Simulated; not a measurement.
## Nudged elastic band run: Cl2FGe2H5

Input:

```yaml
crystal:
  periodic: [false, false, false]
  atoms:
    - { symbol: Ge, position_ang: [-0.214164, 0.17762, -0.167664] }
    - { symbol: H, position_ang: [0.091437, 0.322531, 1.3178] }
    - { symbol: Cl, position_ang: [1.621127, 0.549256, -1.253392] }
    - { symbol: F, position_ang: [-1.244477, 1.513466, -0.549614] }
    - { symbol: Ge, position_ang: [-1.297387, -1.843958, -1.021987] }
    - { symbol: H, position_ang: [-2.438015, -2.240385, -0.077603] }
    - { symbol: H, position_ang: [-1.852405, -1.520646, -2.412054] }
    - { symbol: H, position_ang: [-0.264206, -2.968215, -1.108589] }
    - { symbol: Cl, position_ang: [1.294087, -2.810005, 1.99136] }
    - { symbol: H, position_ang: [1.675102, -2.011563, 2.906045] }
basis:
  gaussian: { orbitals: def2-SVP }
hamiltonian:
  xc: hf
neb:
  order_check: false
  images: 9
  f_tol: 0.05
  max_iterations: 60
  final_atoms:
    - { symbol: Ge, position_ang: [0.67333081, -0.46990733, -0.61615569] }
    - { symbol: H, position_ang: [-0.92757076, -0.47013043, 3.10980811] }
    - { symbol: Cl, position_ang: [1.63230201, 0.24560193, -2.39840094] }
    - { symbol: F, position_ang: [0.15641498, 0.93989298, 0.21615956] }
    - { symbol: Ge, position_ang: [-1.20921022, -1.96367571, -1.06984143] }
    - { symbol: H, position_ang: [-1.76121441, -2.44878005, 0.26818478] }
    - { symbol: H, position_ang: [-2.25396383, -1.16511322, -1.84707135] }
    - { symbol: H, position_ang: [-0.67641971, -3.12837358, -1.90216835] }
    - { symbol: Cl, position_ang: [2.18043456, -1.34431543, 0.63813838] }
    - { symbol: H, position_ang: [-0.44300443, -1.02709815, 3.22564893] }
  initial_path:
    images:
      - { positions_ang: [[-0.214164, 0.17762, -0.167664], [0.091437, 0.322531, 1.3178], [1.621127, 0.549256, -1.253392], [-1.244477, 1.513466, -0.549614], [-1.297387, -1.843958, -1.021987], [-2.438015, -2.240385, -0.077603], [-1.852405, -1.520646, -2.412054], [-0.264206, -2.968215, -1.108589], [1.294087, -2.810005, 1.99136], [1.675102, -2.011563, 2.906045]] }
      - { positions_ang: [[-0.17020596, 0.14173024, -0.13188727], [0.07898603, 0.25254945, 1.43642036], [1.71485671, 0.43909331, -1.15352235], [-1.15277734, 1.48679467, -0.54366581], [-1.2667005, -1.86397909, -0.97758551], [-2.31647549, -2.32656932, 0.01476745], [-1.92519597, -1.51978548, -2.29646435], [-0.2372047, -2.95488775, -1.18188086], [1.22378298, -2.69130839, 1.74599803], [1.42203325, -1.79553664, 2.71212231]] }
      - { positions_ang: [[-0.12624792, 0.10584048, -0.09611055], [0.06653507, 0.18256789, 1.55504073], [1.80858643, 0.32893062, -1.0536527], [-1.06107769, 1.46012335, -0.53771761], [-1.236014, -1.88400018, -0.93318402], [-2.19493599, -2.41275363, 0.1071379], [-1.99798694, -1.51892496, -2.18087469], [-0.2102034, -2.9415605, -1.25517273], [1.15347896, -2.57261178, 1.50063606], [1.16896449, -1.57951029, 2.51819963]] }
      - { positions_ang: [[-0.08228989, 0.06995072, -0.06033382], [0.0540841, 0.11258634, 1.67366109], [1.90231614, 0.21876793, -0.95378306], [-0.96937803, 1.43345202, -0.53176942], [-1.2053275, -1.90402128, -0.88878253], [-2.07339648, -2.49893795, 0.19950835], [-2.07077792, -1.51806444, -2.06528504], [-0.1832021, -2.92823324, -1.32846459], [1.08317493, -2.45391517, 1.25527408], [0.91589574, -1.36348393, 2.32427694]] }
      - { positions_ang: [[-0.03833185, 0.03406096, -0.0245571], [0.04163313, 0.04260479, 1.79228146], [1.99604585, 0.10860524, -0.85391341], [-0.87767838, 1.4067807, -0.52582122], [-1.174641, -1.92404237, -0.84438105], [-1.95185697, -2.58512226, 0.2918788], [-2.14356889, -1.51720392, -1.94969538], [-0.15620079, -2.91490599, -1.40175646], [1.01287091, -2.33521856, 1.00991211], [0.66282699, -1.14745757, 2.13035425]] }
      - { positions_ang: [[0.00562619, -0.0018288, 0.01121963], [0.02918216, -0.02737677, 1.91090182], [2.08977556, -0.00155746, -0.75404376], [-0.78597872, 1.38010937, -0.51987303], [-1.1439545, -1.94406346, -0.79997956], [-1.83031747, -2.67130658, 0.38424925], [-2.21635986, -1.5163434, -1.83410573], [-0.12919949, -2.90157874, -1.47504832], [0.94256689, -2.21652195, 0.76455014], [0.40975823, -0.93143122, 1.93643157]] }
      - { positions_ang: [[0.13916711, -0.09544451, -0.11425543], [-0.16216842, -0.1159275, 2.15068308], [1.99828085, 0.04787442, -1.0829152], [-0.59749998, 1.29206609, -0.37266651], [-1.15700564, -1.94798591, -0.85395193], [-1.81649686, -2.62680127, 0.36103635], [-2.22388065, -1.44609737, -1.83669886], [-0.23864354, -2.94693771, -1.56047233], [1.19014042, -2.04208064, 0.73926779], [0.2392057, -0.9505646, 2.19427504]] }
      - { positions_ang: [[0.27270804, -0.18906021, -0.2397305], [-0.35351901, -0.20447823, 2.39046434], [1.90678614, 0.0973063, -1.41178663], [-0.40902124, 1.20402281, -0.22545999], [-1.17005678, -1.95190836, -0.90792431], [-1.80267625, -2.58229597, 0.33782346], [-2.23140145, -1.37585133, -1.83929198], [-0.34808758, -2.99229668, -1.64589633], [1.43771396, -1.86763934, 0.71398543], [0.06865317, -0.96969799, 2.45211851]] }
      - { positions_ang: [[0.40624896, -0.28267592, -0.36520556], [-0.54486959, -0.29302896, 2.63024559], [1.81529143, 0.14673817, -1.74065807], [-0.2205425, 1.11597953, -0.07825347], [-1.18310793, -1.95583081, -0.96189668], [-1.78885564, -2.53779066, 0.31461056], [-2.23892224, -1.30560529, -1.8418851], [-0.45753162, -3.03765565, -1.73132034], [1.68528749, -1.69319803, 0.68870308], [-0.10189936, -0.98883138, 2.70996199]] }
      - { positions_ang: [[0.53978988, -0.37629162, -0.49068063], [-0.73622018, -0.3815797, 2.87002685], [1.72379672, 0.19617005, -2.0695295], [-0.03206376, 1.02793626, 0.06895304], [-1.19615907, -1.95975326, -1.01586905], [-1.77503502, -2.49328536, 0.29139767], [-2.24644303, -1.23535926, -1.84447823], [-0.56697566, -3.08301462, -1.81674434], [1.93286102, -1.51875673, 0.66342073], [-0.27245189, -1.00796476, 2.96780546]] }
      - { positions_ang: [[0.67333081, -0.46990733, -0.61615569], [-0.92757076, -0.47013043, 3.10980811], [1.63230201, 0.24560193, -2.39840094], [0.15641498, 0.93989298, 0.21615956], [-1.20921022, -1.96367571, -1.06984143], [-1.76121441, -2.44878005, 0.26818478], [-2.25396383, -1.16511322, -1.84707135], [-0.67641971, -3.12837358, -1.90216835], [2.18043456, -1.34431543, 0.63813838], [-0.44300443, -1.02709815, 3.22564893]] }
```

Run as:

```bash
$ dft run input.yaml --threads 4 --pin off --max-ram 5120MiB --backend cpu --events-out ev --progress --plain --runs-dir out
```

Output, in part (warnings, iteration lines, the closing report on the highest movable image, with atoms numbered from 0):

```
NEB end point (image 0): max|allowed force component| = 2.904e-2 eV/Å (the criterion of neb.relax_end_points is 1.000e-2)
NEB end point (image 10): max|allowed force component| = 1.567e-2 eV/Å (the criterion of neb.relax_end_points is 1.000e-2)
NEB iter   1: max|band force component| = 8.981e0 eV/Å  barrier→ = 4.4073 eV  barrier← = 4.7790 eV  Δτ_max = 0.2000 Å  (380 SCF iters)
NEB iter   2: max|band force component| = 3.595e0 eV/Å  barrier→ = 3.4619 eV  barrier← = 3.8335 eV  Δτ_max = 0.2000 Å  (316 SCF iters)
NEB iter   3: max|band force component| = 3.528e0 eV/Å  barrier→ = 2.6620 eV  barrier← = 3.0336 eV  Δτ_max = 0.2000 Å  (295 SCF iters)
NEB iter   4: max|band force component| = 1.393e0 eV/Å  barrier→ = 2.4063 eV  barrier← = 2.7779 eV  Δτ_max = 0.2000 Å  (288 SCF iters)
NEB iter   5: max|band force component| = 1.217e0 eV/Å  barrier→ = 2.0777 eV  barrier← = 2.4494 eV  Δτ_max = 0.2000 Å  (291 SCF iters)
NEB iter   6: max|band force component| = 8.661e0 eV/Å  barrier→ = 1.7512 eV  barrier← = 2.1228 eV  Δτ_max = 0.1005 Å  (283 SCF iters)
NEB iter   7: max|band force component| = 6.375e-1 eV/Å  barrier→ = 1.8077 eV  barrier← = 2.1793 eV  Δτ_max = 0.2000 Å  (290 SCF iters)
NEB iter   8: max|band force component| = 6.843e-1 eV/Å  barrier→ = 2.1209 eV  barrier← = 2.4925 eV  Δτ_max = 0.1001 Å  (287 SCF iters)
NEB iter   9: max|band force component| = 2.041e0 eV/Å  barrier→ = 2.1634 eV  barrier← = 2.5350 eV  CI = image 4  Δτ_max = 0.1011 Å  (286 SCF iters)
NEB iter  10: max|band force component| = 1.584e0 eV/Å  barrier→ = 2.2296 eV  barrier← = 2.6012 eV  CI = image 4  Δτ_max = 0.1011 Å  (291 SCF iters)
NEB iter  11: max|band force component| = 1.143e0 eV/Å  barrier→ = 2.2418 eV  barrier← = 2.6134 eV  CI = image 4  Δτ_max = 0.2000 Å  (291 SCF iters)
NEB iter  12: max|band force component| = 6.798e-1 eV/Å  barrier→ = 2.2662 eV  barrier← = 2.6378 eV  CI = image 4  Δτ_max = 0.1739 Å  (290 SCF iters)
NEB iter  13: max|band force component| = 8.649e-1 eV/Å  barrier→ = 2.3222 eV  barrier← = 2.6938 eV  CI = image 4  Δτ_max = 0.0876 Å  (289 SCF iters)
NEB iter  14: max|band force component| = 4.385e-1 eV/Å  barrier→ = 2.2685 eV  barrier← = 2.6401 eV  CI = image 4  Δτ_max = 0.0881 Å  (295 SCF iters)
NEB iter  15: max|band force component| = 6.852e-1 eV/Å  barrier→ = 2.2524 eV  barrier← = 2.6240 eV  CI = image 4  Δτ_max = 0.0442 Å  (298 SCF iters)
NEB iter  16: max|band force component| = 1.864e-1 eV/Å  barrier→ = 2.2412 eV  barrier← = 2.6129 eV  CI = image 4  Δτ_max = 0.0800 Å  (300 SCF iters)
NEB iter  17: max|band force component| = 2.893e-1 eV/Å  barrier→ = 2.2350 eV  barrier← = 2.6066 eV  CI = image 4  Δτ_max = 0.0413 Å  (298 SCF iters)
NEB iter  18: max|band force component| = 1.955e-1 eV/Å  barrier→ = 2.2316 eV  barrier← = 2.6032 eV  CI = image 4  Δτ_max = 0.0414 Å  (299 SCF iters)
NEB iter  19: max|band force component| = 1.318e-1 eV/Å  barrier→ = 2.2291 eV  barrier← = 2.6007 eV  CI = image 4  Δτ_max = 0.0413 Å  (300 SCF iters)
NEB iter  20: max|band force component| = 1.074e-1 eV/Å  barrier→ = 2.2270 eV  barrier← = 2.5986 eV  CI = image 4  Δτ_max = 0.0412 Å  (300 SCF iters)
NEB iter  21: max|band force component| = 9.326e-2 eV/Å  barrier→ = 2.2257 eV  barrier← = 2.5973 eV  CI = image 4  Δτ_max = 0.0410 Å  (300 SCF iters)
NEB iter  22: max|band force component| = 6.608e-2 eV/Å  barrier→ = 2.2250 eV  barrier← = 2.5966 eV  CI = image 4  Δτ_max = 0.0409 Å  (301 SCF iters)
NEB iter  23: max|band force component| = 7.069e-2 eV/Å  barrier→ = 2.2248 eV  barrier← = 2.5964 eV  CI = image 4  Δτ_max = 0.0205 Å  (299 SCF iters)
NEB iter  24: max|band force component| = 3.836e-2 eV/Å  barrier→ = 2.2246 eV  barrier← = 2.5962 eV  CI = image 4  Δτ_max = 0.0000 Å  (586 SCF iters)
Total energy: -140715.24015095 eV, -5171.1896953318 hartree
Atom 0 at     0.117525    -0.252955    -0.068988 Å, force     0.018408    -0.033557     0.020542 eV/Å
Atom 1 at     0.164180     0.060135     1.685257 Å, force    -0.005843     0.001489    -0.008275 eV/Å
Atom 2 at     2.009529     0.386086    -0.783716 Å, force     0.007111     0.002452    -0.004944 eV/Å
Atom 3 at    -0.791697     1.221594    -0.071149 Å, force    -0.014136     0.018233    -0.001253 eV/Å
Atom 4 at    -1.270976    -2.068906    -0.949855 Å, force    -0.003376     0.016102    -0.006789 eV/Å
Atom 5 at    -2.101256    -2.555502     0.228711 Å, force    -0.001980    -0.003795     0.006431 eV/Å
Atom 6 at    -2.155317    -1.449849    -2.035693 Å, force     0.001605    -0.002169     0.004980 eV/Å
Atom 7 at    -0.310428    -3.103458    -1.508040 Å, force     0.004436    -0.006013    -0.003015 eV/Å
Atom 8 at     1.185619    -2.341054     1.375992 Å, force    -0.002315     0.000062    -0.009554 eV/Å
Atom 9 at     0.523921    -0.727989     1.751783 Å, force    -0.003910     0.007197     0.001877 eV/Å
Dipole moment:    -0.603842     0.014844    -0.349623 e Å
```

It converged. A structure lower than the last end lies on the path between it and the top, so the climb from that side starts below the end, which may itself be a saddle point or a shallow side well. Neighbouring images differ by up to 1.6 eV, so the band resolves the path poorly. A vibrational analysis at the climbing image gives one clearly imaginary mode, 947i cm⁻¹: a first-order saddle point. The orbitals stay closed-shell, which can raise the energy where a bond breaks towards radicals; this wasn't checked here.

Final band (atoms are numbered from 1 in the order of the input):

| image | path coordinate (Å) | energy (kJ/mol) | Ge1–H2 (Å) | Cl9–H10 (Å) | Ge1–Cl9 (Å) |
| --- | --- | --- | --- | --- | --- |
| 0 | 0.00 | 0.0 | 1.52 | 1.27 | 3.98 |
| 1 | 0.76 | 1.1 | 1.52 | 1.27 | 3.81 |
| 2 | 1.51 | 9.9 | 1.53 | 1.27 | 3.56 |
| 3 | 2.27 | 58.0 | 1.55 | 1.30 | 3.10 |
| 4 | 3.02 | 214.6 | 1.78 | 1.78 | 2.75 |
| 5 | 4.07 | 87.9 | 2.44 | 2.26 | 2.28 |
| 6 | 5.12 | -2.5 | 3.11 | 2.64 | 2.17 |
| 7 | 6.17 | -32.9 | 3.63 | 3.25 | 2.15 |
| 8 | 7.22 | -37.0 | 3.97 | 4.39 | 2.15 |
| 9 | 8.28 | -36.7 | 3.85 | 4.30 | 2.14 |
| 10 | 9.33 | -35.9 | 4.06 | 3.70 | 2.15 |

The run took 8.5 min on 4 threads of Arm Neoverse V1 (shared host), peak memory 0.44 GiB.
